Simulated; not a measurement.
Relaxation of [BFH]+ (multiplicity 1). Method: r2SCAN/def2-TZVP, unrestricted as run.

Input:
```yaml
crystal:
  periodic: [false, false, false]
  atoms:
    - { symbol: B, position_ang: [0.0013, -0.0032, 0.0107] }
    - { symbol: F, position_ang: [1.1845, 0.0439, 0.0249] }
    - { symbol: H, position_ang: [-1.1858, -0.0407, -0.0356] }
basis:
  gaussian: { orbitals: def2-TZVP }
hamiltonian:
  xc: r2scan
total_charge: 1
magnetization:
  spin_polarized: true
  initial_magnetization: 0
relax:
  f_tol: 0.004
  max_steps: 150
  escape_saddle: false
```

Output:

```
[...]
integrals: 0.01 GiB planned
369 factors; their error is unknown
mean field: 0.15 GiB planned
mean field evaluation 1: about -3389.4297 eV, gradient 6.5e1 eV
mean field evaluation 2: about -3321.4011 eV, gradient 1.5e2 eV
mean field evaluation 4: about -3399.9955 eV, gradient 3.1e0 eV
mean field evaluation 8: about -3400.0297 eV, gradient 1.6e-2 eV
mean field evaluation 16: about -3400.0239 eV, gradient 2.3e-5 eV
mean field -3400.02392945 eV, -124.9485747883 hartree, gradient 2.3e-5 eV, S^2 0.000000; 0 other end points of the search recorded, 0 dependent functions left out
the calculation of the forces begins
reference -3400.02393576 eV, -124.9485750201 hartree; 7, 7 occupied and 61, 61 virtual orbitals, 369 factors
relax step   1: F+E_penalty+E_count = -3400.02392945 eV  Δ(F+E_penalty+E_count) = +0.000e0 eV  max|allowed force component| = 2.877e0 eV/Å  Δτ_max = 0.0000 Å  (28 SCF iters, accepted)
these checks for a lower state are left out or cut short: starts, cluster_reference, orbital_swaps, neighbouring_geometries, increment
integrals: 0.01 GiB planned
369 factors; their error is unknown
mean field: 0.15 GiB planned
mean field -3400.06303360 eV, -124.9500118394 hartree, gradient 4.5e-6 eV, S^2 0.000000; 0 other end points of the search recorded, 0 dependent functions left out
the calculation of the forces begins
reference -3400.06303983 eV, -124.9500120682 hartree; 7, 7 occupied and 61, 61 virtual orbitals, 369 factors
relax step   2: F+E_penalty+E_count = -3400.06303360 eV  Δ(F+E_penalty+E_count) = -3.910e-2 eV  max|allowed force component| = 6.149e-1 eV/Å  Δτ_max = 0.0133 Å  (29 SCF iters, accepted)
these checks for a lower state are left out or cut short: starts, cluster_reference, orbital_swaps, neighbouring_geometries, increment
integrals: 0.01 GiB planned
369 factors; their error is unknown
mean field: 0.16 GiB planned
mean field evaluation 32: about -3400.0654 eV, gradient 5.1e-6 eV
mean field -3400.06537993 eV, -124.9500980655 hartree, gradient 5.1e-6 eV, S^2 0.000000; 0 other end points of the search recorded, 0 dependent functions left out
the calculation of the forces begins
reference -3400.06538614 eV, -124.9500982936 hartree; 7, 7 occupied and 61, 61 virtual orbitals, 369 factors
relax step   3: F+E_penalty+E_count = -3400.06537993 eV  Δ(F+E_penalty+E_count) = -2.346e-3 eV  max|allowed force component| = 4.538e-2 eV/Å  Δτ_max = 0.0042 Å  (31 SCF iters, accepted)
these checks for a lower state are left out or cut short: starts, cluster_reference, orbital_swaps, neighbouring_geometries, increment
integrals: 0.01 GiB planned
369 factors; their error is unknown
mean field: 0.15 GiB planned
mean field -3400.06555233 eV, -124.9501044009 hartree, gradient 4.9e-6 eV, S^2 0.000000; 0 other end points of the search recorded, 0 dependent functions left out
the calculation of the forces begins
reference -3400.06555854 eV, -124.9501046291 hartree; 7, 7 occupied and 61, 61 virtual orbitals, 369 factors
relax step   4: F+E_penalty+E_count = -3400.06555233 eV  Δ(F+E_penalty+E_count) = -1.724e-4 eV  max|allowed force component| = 6.684e-2 eV/Å  Δτ_max = 0.0056 Å  (31 SCF iters, accepted)
these checks for a lower state are left out or cut short: starts, cluster_reference, orbital_swaps, neighbouring_geometries, increment
integrals: 0.01 GiB planned
369 factors; their error is unknown
mean field: 0.15 GiB planned
mean field -3400.06558685 eV, -124.9501056694 hartree, gradient 8.5e-5 eV, S^2 0.000000; 0 other end points of the search recorded, 0 dependent functions left out
the calculation of the forces begins
reference -3400.06559305 eV, -124.9501058975 hartree; 7, 7 occupied and 61, 61 virtual orbitals, 369 factors
relax step   5: F+E_penalty+E_count = -3400.06558685 eV  Δ(F+E_penalty+E_count) = -3.451e-5 eV  max|allowed force component| = 5.148e-4 eV/Å  Δτ_max = 0.0008 Å  (21 SCF iters, accepted)
integrals: 0.01 GiB planned
369 factors; their error is unknown
mean field: 0.15 GiB planned
mean field -3400.06558685 eV, -124.9501056694 hartree, gradient 8.5e-5 eV, S^2 0.000000; 1 other end points of the search recorded, 0 dependent functions left out
the calculation of the forces begins
reference -3400.06559305 eV, -124.9501058975 hartree; 7, 7 occupied and 61, 61 virtual orbitals, 369 factors
Total energy: -3400.06559305 eV, -124.9501058975 hartree
Atom 0 at    -0.012416    -0.000449    -0.000296 Å, force    -0.000245     0.000041    -0.000171 eV/Å
Atom 1 at     1.202035     0.042930     0.030590 Å, force    -0.000270    -0.000034     0.000074 eV/Å
Atom 2 at    -1.189619    -0.042481    -0.030294 Å, force     0.000515    -0.000007     0.000097 eV/Å
Dipole moment:    -0.723694    -0.025852    -0.018400 e Å
```

Vibrations at the relaxed geometry, end of the output:

```
the calculation of the forces begins
reference -3400.06551115 eV, -124.9501028878 hartree; 7, 7 occupied and 61, 61 virtual orbitals, 369 factors
these checks for a lower state are left out or cut short: stability, starts, cluster_reference, orbital_swaps, neighbouring_geometries, increment
integrals: 0.01 GiB planned
369 factors; their error is unknown
mean field: 0.15 GiB planned
mean field -3400.06550308 eV, -124.9501025912 hartree, gradient 2.3e-6 eV, S^2 0.000000; 0 other end points of the search recorded, 0 dependent functions left out
the calculation of the forces begins
reference -3400.06550930 eV, -124.9501028196 hartree; 7, 7 occupied and 61, 61 virtual orbitals, 369 factors
Total energy: -3400.06559305 eV, -124.9501058975 hartree
Atom 0 at    -0.012416    -0.000449    -0.000296 Å, force    -0.000235     0.000041    -0.000169 eV/Å
Atom 1 at     1.202035     0.042930     0.030590 Å, force    -0.000277    -0.000034     0.000073 eV/Å
Atom 2 at    -1.189619    -0.042481    -0.030294 Å, force     0.000512    -0.000007     0.000096 eV/Å
Dipole moment:    -0.723693    -0.025852    -0.018400 e Å
Vibrations: 735.01 735.01 1635.84 2847.68 cm⁻¹, zero-point energy 0.369072 eV
```

Outcome: the intended bonds are there, in a shape that is linear; minimum. No other multiplicity that converged ends lower. <S²> = 0.00. Bonds are judged by distance (1.2 times the sum of covalent radii, 1.32 for bridging hydrogen, 1.5 where pieces are held stiffly; atoms across a flat four-ring of two O, N, S or halogen bridges, and doubly bridged s-block atoms, are not joined).
